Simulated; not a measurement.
The numbers below are computed, except where a source is named.
Q: Ionisation of Rf, [Rn] 5f14 6d2 7s2, to Rf+, [Rn] 5f14 6d1 7s2, under several functionals. Scalar-relativistic Kohn-Sham, spin-polarised, spherical densities, finite nucleus; open shells are filled with parallel spins first (spin-orbit coupling, left out, can overturn this in heavy ions); a radial shooting solver on a logarithmic mesh with Libxc functionals. Known Delta-SCF values: LDA (Slater exchange, VWN5 correlation) 6.143 eV. What does BP86 give, and what is its highest occupied eigenvalue?

A: 6.081 eV by Delta-SCF; the 6d eigenvalue is -2.625 eV. NIST: 6.02 eV (theoretical).

Run times: 18 timed runs behind this took 0.37 to 0.61 s of wall time each (median 0.42 s), on one thread (processor not recorded).
